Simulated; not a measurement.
The numbers below are computed, except where a source is named.
The fermium ion Fm50+, configuration [Kr] 4d10 4f4 (the NIST ground configuration). Level of theory: Dirac Kohn-Sham, BLYP, spin-unpolarised, spherical densities, finite nucleus; open shells fill j = l - 1/2 first; Fermi nuclear charge, rms radius 5.89 fm (estimated from 0.836 A^(1/3) + 0.57 fm) (a radial shooting solver on a logarithmic mesh with Libxc functionals).

Radial electron density D(r) = 4 pi r^2 rho(r):

r (bohr),D(r) (e/bohr)
0.00186,72.47
0.002097,81.52
0.002365,91.12
0.002666,101.2
0.003006,111.4
0.003389,121.7
0.003821,131.6
0.004309,140.9
0.004858,149.1
0.005477,155.7
0.006176,160.5
0.006963,163.0
0.007851,163.2
0.008852,161.1
0.009981,157.1
0.01125,151.9
0.01269,146.7
0.01431,142.6
0.01613,141.1
0.01819,143.3
0.0205,149.7
0.02293,159.1
0.02586,171.5
0.02916,184.0
0.03287,193.5
0.03706,197.3
0.04179,194.2
0.04712,184.9
0.05312,173.1
0.0599,163.6
0.06753,161.1
0.07614,167.1
0.08585,178.6
0.0968,188.3
0.1091,187.9
0.1231,173.2
0.1387,147.1
0.1564,119.3
0.1764,100.6
0.1989,96.30
0.2242,102.1
0.2528,107.4
0.2828,103.0
0.3188,85.85
0.3595,60.72
0.4053,35.92
0.457,17.54
0.5152,6.954
0.5809,2.198
0.655,0.5422
0.7385,0.1023
0.8327,0.01445
0.9388,0.001447

D(r) has 4 maxima, at r = 0.00748, 0.0374, 0.102, 0.257 bohr, and minima at 0.0160, 0.0659, 0.194 bohr, inside which lie 2.12, 10.87, 29.85 electrons.

Time and hardware: the calculation behind this needed 0.1 s of wall time on one thread (processor not recorded).
